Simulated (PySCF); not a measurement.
Isomers of C7H10O4, mass 158.058 u with the commonest isotopes. Method used: PBE0/pcSseg-1 in PySCF (dipole) on a GFN2-xTB geometry, gas phase. One conformer each, none proved a minimum here; rigid rotors.

Task: Order these by rotational constant A, largest first.
A. `[CH2:1]=[CH:2][CH2:3][O:4][C:5](=[O:6])[C:7](=[O:8])[O:9][CH2:10][CH3:11]` with C1–C2–C3–O4 -126°, C2–C3–O4–C5 85°, C3–O4–C5–O6 1°, O4–C5–C7–O8 -14°, C5–C7–O9–C10 179°
B. `[CH3:1][CH:2]([CH3:3])[C@H:4]1[CH2:5][O:6][C:7](=[O:8])[C:9](=[O:10])[O:11]1` with C1–C2–C4–C5 -55°, C2–C4–C5–O6 -176°, C4–C5–O6–C7 -43°, C5–O6–C7–O8 177°, O6–C7–C9–O10 -150°
C. `[CH3:1][CH2:2][C@@H:3]1[O:4][C:5](=[O:6])[C:7](=[O:8])[O:9][C@H:10]1[CH3:11]` with C1–C2–C3–O4 -59°, C2–C3–O4–C5 -83°, C3–O4–C5–O6 -177°, O4–C5–C7–O8 152°, C5–C7–O9–C10 5°
D. `[CH2:1]=[CH:2][CH2:3][O:4][C:5](=[O:6])[C@@H:7]([CH3:8])[O:9][CH:10]=[O:11]` with C1–C2–C3–O4 135°, C2–C3–O4–C5 143°, C3–O4–C5–O6 -3°, O4–C5–C7–C8 101°, C5–C7–O9–C10 51°
E. `[CH3:1]/[CH:2]=[CH:3]/[CH2:4][O:5][C:6](=[O:7])[O:8][C:9]([CH3:10])=[O:11]` with C2–C3–C4–O5 5°, C3–C4–O5–C6 82°, C4–O5–C6–O7 3°, O5–C6–O8–C9 155°, C6–O8–C9–C10 166°
F. `[CH3:1][C@@H:2]([O:3][CH:4]=[O:5])[C:6](=[O:7])[O:8][CH:9]1[CH2:10][CH2:11]1` with C1–C2–O3–C4 -163°, C2–O3–C4–O5 2°, C1–C2–C6–O7 58°, C2–C6–O8–C9 -178°, C6–O8–C9–C10 140°
G. `[CH3:1][CH2:2][O:3][C:4](=[O:5])[C:6](=[O:7])[O:8][CH:9]1[CH2:10][CH2:11]1` with C1–C2–O3–C4 81°, C2–O3–C4–O5 0°, O3–C4–C6–O7 -13°, C4–C6–O8–C9 177°, C6–O8–C9–C10 -149°

Result: G (3102 MHz), A (2640 MHz), B (2200 MHz), D (2122 MHz), E (1981 MHz), F (1569 MHz), C (1367 MHz).

Task: Order these by dipole moment, largest first.
A. `[CH2:1]=[CH:2][CH2:3][O:4][C:5](=[O:6])[C:7](=[O:8])[O:9][CH2:10][CH3:11]` with C1–C2–C3–O4 -126°, C2–C3–O4–C5 85°, C3–O4–C5–O6 1°, O4–C5–C7–O8 -14°, C5–C7–O9–C10 179°
B. `[CH3:1][C@@H:2]([O:3][CH:4]=[O:5])[C:6](=[O:7])[O:8][CH:9]1[CH2:10][CH2:11]1` with C1–C2–O3–C4 -163°, C2–O3–C4–O5 2°, C1–C2–C6–O7 58°, C2–C6–O8–C9 -178°, C6–O8–C9–C10 140°
C. `[CH3:1][CH2:2][C@@H:3]1[O:4][C:5](=[O:6])[C:7](=[O:8])[O:9][C@H:10]1[CH3:11]` with C1–C2–C3–O4 -59°, C2–C3–O4–C5 -83°, C3–O4–C5–O6 -177°, O4–C5–C7–O8 152°, C5–C7–O9–C10 5°
D. `[CH3:1][CH:2]([CH3:3])[C@H:4]1[CH2:5][O:6][C:7](=[O:8])[C:9](=[O:10])[O:11]1` with C1–C2–C4–C5 -55°, C2–C4–C5–O6 -176°, C4–C5–O6–C7 -43°, C5–O6–C7–O8 177°, O6–C7–C9–O10 -150°
E. `[CH3:1]/[CH:2]=[CH:3]/[CH2:4][O:5][C:6](=[O:7])[O:8][C:9]([CH3:10])=[O:11]` with C2–C3–C4–O5 5°, C3–C4–O5–C6 82°, C4–O5–C6–O7 3°, O5–C6–O8–C9 155°, C6–O8–C9–C10 166°

Result: D (6.79 D), C (6.45 D), E (2.84 D), B (2.42 D), A (0.79 D).

Task: Order these by out-of-plane moment Σ m c² = (Ia + Ib − Ic)/2, smallest first.
A. `[CH3:1][CH2:2][C@@H:3]1[O:4][C:5](=[O:6])[C:7](=[O:8])[O:9][C@H:10]1[CH3:11]` with C1–C2–C3–O4 -59°, C2–C3–O4–C5 -83°, C3–O4–C5–O6 -177°, O4–C5–C7–O8 152°, C5–C7–O9–C10 5°
B. `[CH3:1][CH2:2][O:3][C:4](=[O:5])[C:6](=[O:7])[O:8][CH:9]1[CH2:10][CH2:11]1` with C1–C2–O3–C4 81°, C2–O3–C4–O5 0°, O3–C4–C6–O7 -13°, C4–C6–O8–C9 177°, C6–O8–C9–C10 -149°
C. `[CH3:1]/[CH:2]=[CH:3]/[CH2:4][O:5][C:6](=[O:7])[O:8][C:9]([CH3:10])=[O:11]` with C2–C3–C4–O5 5°, C3–C4–O5–C6 82°, C4–O5–C6–O7 3°, O5–C6–O8–C9 155°, C6–O8–C9–C10 166°
D. `[CH2:1]=[CH:2][CH2:3][O:4][C:5](=[O:6])[C@@H:7]([CH3:8])[O:9][CH:10]=[O:11]` with C1–C2–C3–O4 135°, C2–C3–O4–C5 143°, C3–O4–C5–O6 -3°, O4–C5–C7–C8 101°, C5–C7–O9–C10 51°
E. `[CH2:1]=[CH:2][CH2:3][O:4][C:5](=[O:6])[C:7](=[O:8])[O:9][CH2:10][CH3:11]` with C1–C2–C3–O4 -126°, C2–C3–O4–C5 85°, C3–O4–C5–O6 1°, O4–C5–C7–O8 -14°, C5–C7–O9–C10 179°
F. `[CH3:1][CH:2]([CH3:3])[C@H:4]1[CH2:5][O:6][C:7](=[O:8])[C:9](=[O:10])[O:11]1` with C1–C2–C4–C5 -55°, C2–C4–C5–O6 -176°, C4–C5–O6–C7 -43°, C5–O6–C7–O8 177°, O6–C7–C9–O10 -150°
G. `[CH3:1][C@@H:2]([O:3][CH:4]=[O:5])[C:6](=[O:7])[O:8][CH:9]1[CH2:10][CH2:11]1` with C1–C2–O3–C4 -163°, C2–O3–C4–O5 2°, C1–C2–C6–O7 58°, C2–C6–O8–C9 -178°, C6–O8–C9–C10 140°

Result: E (40.51 u·Å²), B (46.72 u·Å²), F (48.53 u·Å²), D (60.85 u·Å²), C (69.92 u·Å²), G (74.04 u·Å²), A (139.70 u·Å²).

| SMILES | point group | Ia (u·Å²) | Ib (u·Å²) | Ic (u·Å²) | κ | μa (D) | μb (D) | μc (D) |
| --- | --- | --- | --- | --- | --- | --- | --- | --- |
| C[C@@H](OC=O)C(=O)OC1CC1 | C1 | 322.19 | 606.29 | 780.39 | -0.60 | 0.36 | 0.20 | 2.38 |
| CC[C@@H]1OC(=O)C(=O)O[C@H]1C | C1 | 369.74 | 484.91 | 575.24 | -0.33 | 4.70 | 4.41 | 0.27 |
| C=CCOC(=O)[C@@H](C)OC=O | C1 | 238.18 | 848.39 | 964.86 | -0.91 | 0.51 | 1.90 | 1.30 |
| CC(C)[C@H]1COC(=O)C(=O)O1 | C1 | 229.67 | 676.52 | 809.13 | -0.84 | 6.53 | 1.81 | 0.40 |
| C=CCOC(=O)C(=O)OCC | C1 | 191.47 | 1034.56 | 1145.00 | -0.96 | 0.00 | 0.58 | 0.54 |
| CCOC(=O)C(=O)OC1CC1 | C1 | 162.94 | 1028.41 | 1097.90 | -0.98 | 0.00 | 0.51 | 0.52 |
| C/C=C/COC(=O)OC(C)=O | C1 | 255.09 | 879.57 | 994.82 | -0.91 | 0.40 | 1.35 | 2.47 |

Time and hardware: 7 timed runs behind this (PBE0/pcSseg-1 NMR shielding; inputs of 21 atoms) took 52 s to 3.2 min of wall time each (median 1.7 min), on one thread of various Arm Neoverse and Intel Xeon processors (where recorded). Some hosts were shared with other jobs.
